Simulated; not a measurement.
A set of 12 reactions (silylene extrusion), with CCSD(T)/CBS values in kJ/mol:

| reaction | ΔE |
| --- | --- |
| `O[SiH2][Si](F)(Cl)Cl` → `O[Si](F)(Cl)Cl` + `[SiH2]` | 200.3 |
| `O[Si](F)(F)[SiH3]` → `O[Si]F` + `F[SiH3]` | 164.7 |
| `F[SiH2]C#C[SiH2]Cl` → `C#C[SiH2]F` + `[SiH]Cl` | 230.8 |
| `C[SiH](O)[SbH2]` → `[OH][SbH2]` + `C[SiH]` | 365.0 |
| `F[SiH2][O][GeH3]` → `[OH][GeH3]` + `F[SiH]` | 335.2 |
| `CO[SiH](O)[GaH2]` → `[OH][GaH2]` + `CO[SiH]` | 219.6 |
| `C[SiH](C)[NH][GaH2]` → `C[Si]C` + `[NH2][GaH2]` | 295.3 |
| `CC([SiH3])(Cl)Cl` → `CC(Cl)Cl` + `[SiH2]` | 224.7 |
| `O[SiH](Cl)C#C[SiH](Cl)Cl` → `C#C[SiH](Cl)Cl` + `O[Si]Cl` | 173.7 |
| `C[SiH](O)[SbH2]` → `O[SiH]` + `[CH3][SbH2]` | 243.2 |
| `F[SiH2][CH2][GeH3]` → `[CH3][GeH3]` + `F[SiH]` | 216.1 |
| `F[SiH2]I` → HI + `F[SiH]` | 290.9 |

Program: an electronic-structure code. Geometries: PBE0-D4/def2-TZVP. ΔE: electronic, gas phase. CBS: MP2 limit from def2 TZ/QZ plus the TZ coupled-cluster correction, frozen cores. Small cases extrapolate CCSD(T) itself. DFT in def2-TZVPP. B3LYP here is the variant with VWN-RPA as its local correlation; programs differ in this. Elements past krypton have def2 core potentials. For Ga, Ge, I, Sb outer-core shells are correlated without core-valence functions, which leaves a few kJ/mol of doubt a bond. Scalar relativity is left out up to krypton. One conformer a species, not always the lowest.

Task: Give the mean, mean absolute and largest difference (level minus CCSD(T)/CBS, kJ/mol) for: PBE0-D4, B3LYP-D4, ωB97X-V, ωB97M-V, B2PLYP, PBE, r2SCAN, PBE0, B3LYP, HF/def2-QZVPP, MP2/def2-QZVPP, HF/CBS(def2), MP2/CBS(def2), CCSD/CBS(def2). (An estimate is asked.)

Result: the program gave:
```csv
level,mean,mean absolute,largest
PBE0-D4,9.3,9.4,19.7
B3LYP-D4,-7.8,8.2,-12.6
ωB97X-V,6.3,6.3,12.5
ωB97M-V,-9.5,9.5,-17.6
B2PLYP,-9.8,9.8,-16.2
PBE,-13.9,15.5,-28.0
r2SCAN,13.0,13.0,18.7
PBE0,0.7,4.9,12.0
B3LYP,-23.2,23.2,-26.8
HF/def2-QZVPP,-13.0,14.6,-33.4
MP2/def2-QZVPP,14.9,15.0,20.8
HF/CBS(def2),-13.0,14.6,-33.3
MP2/CBS(def2),17.9,17.9,25.8
CCSD/CBS(def2),-2.4,2.5,-7.3
```

The largest T1 diagnostic in the set is 0.016, for `O[SiH]` (customary mark 0.02).

CCSD(T)/CBS is a level of theory with its own doubt, and the functionals carry their triple-zeta basis error, so these figures describe this set and don't rank the functionals.

Wall times of runs on species here (2 to 15 atoms): PBE0-D4/def2-TZVPP single point (32 runs), 0.25 to 9.5 s each on 2 to 4 threads, plus one NVIDIA H100 GPU for 3 of the runs; wB97X-V/def2-TZVPP single point (32 runs), 0.7 to 18 s each on 2 to 4 threads, plus one NVIDIA H100 GPU for 3 of the runs; CCSD(T)/def2-QZVPP single point (14 runs), 2.1 s to 3.9 min each on 2 to 4 threads, plus one NVIDIA H100 GPU for 4 of the runs; PBE0-D4/def2-TZVP vibrational analysis (31 runs), 0.9 s to 4.8 min each on 2 to 4 threads, plus one NVIDIA H100 GPU for 4 of the runs. They ran on various AMD EPYC, Arm Neoverse and Intel Xeon processors (where recorded). Some hosts and some GPUs were shared with other jobs. The program was a development build.
